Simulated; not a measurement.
Si(NMeEt)Me3 (C₆H₁₇NSi), 25 atoms. Hardware: 4 threads of Intel Xeon on a shared host.

Correlated methods freeze 12 core orbitals.

**Question.** How many basis functions does each of these runs have, and roughly what does it cost? r2SCAN-D4/def2-TZVP, charge 0 triplet at the geometry of the charge 0 singlet, energy, from earlier orbitals; PBE0-D4/def2-TZVP, charge 1 doublet at the geometry of the charge 0 singlet, energy; PBE-D4/def2-TZVP, charge 0 singlet, energy, from earlier orbitals; r2SCAN-D4/def2-TZVP, charge 0 singlet, energy, from earlier orbitals; CCSD(T)/def2-SVP, charge 0 singlet, energy, from earlier orbitals; MP2/def2-TZVP, charge 0 singlet, energy, from earlier orbitals; PBE0-D4/def2-TZVP, charge 0 singlet, energy, from earlier orbitals; ωB97X-V/def2-TZVP, charge 0 singlet, energy, from earlier orbitals; LC-ωPBE/def2-TZVP, charge 0 singlet, energy and forces, from earlier orbitals; PBE-D4/def2-TZVP, charge 1 doublet at the geometry of the charge 0 singlet, energy, from earlier orbitals; PBE-D4/def2-SVP, charge 1 doublet, relaxation, 11 steps; HF/6-31G, charge 0 singlet, energy.

**Answer.** Other jobs shared the machine, so times can vary by a factor of up to 3. A dash marks memory too small to be measured apart from the calling script's.

```tsv
run	functions	fitting or Cholesky vectors	wall time	peak host memory (GiB)
HF/6-31G, charge 0 singlet, energy	110	1578	2.4 s	–
PBE-D4/def2-TZVP, charge 0 singlet, energy, from earlier orbitals	356	2235	9.5 s	–
r2SCAN-D4/def2-TZVP, charge 0 singlet, energy, from earlier orbitals	356	2235	16 s	0.74
PBE0-D4/def2-TZVP, charge 0 singlet, energy, from earlier orbitals	356	2251	19 s	1.3
PBE-D4/def2-TZVP, charge 1 doublet at the geometry of the charge 0 singlet, energy, from earlier orbitals	356	2235	20 s	0.8
LC-ωPBE/def2-TZVP, charge 0 singlet, energy and forces, from earlier orbitals	356	2235	20 s	1.1
MP2/def2-TZVP, charge 0 singlet, energy, from earlier orbitals	356	2456	23 s	1.6
ωB97X-V/def2-TZVP, charge 0 singlet, energy, from earlier orbitals	356	2235	37 s	1.7
r2SCAN-D4/def2-TZVP, charge 0 triplet at the geometry of the charge 0 singlet, energy, from earlier orbitals	356	2235	38 s	0.91
PBE0-D4/def2-TZVP, charge 1 doublet at the geometry of the charge 0 singlet, energy	356	2251	57 s	1.7
PBE-D4/def2-SVP, charge 1 doublet, relaxation, 11 steps	201	2302	77 s	–
CCSD(T)/def2-SVP, charge 0 singlet, energy, from earlier orbitals	201	2080	3.8 min	3.6
```
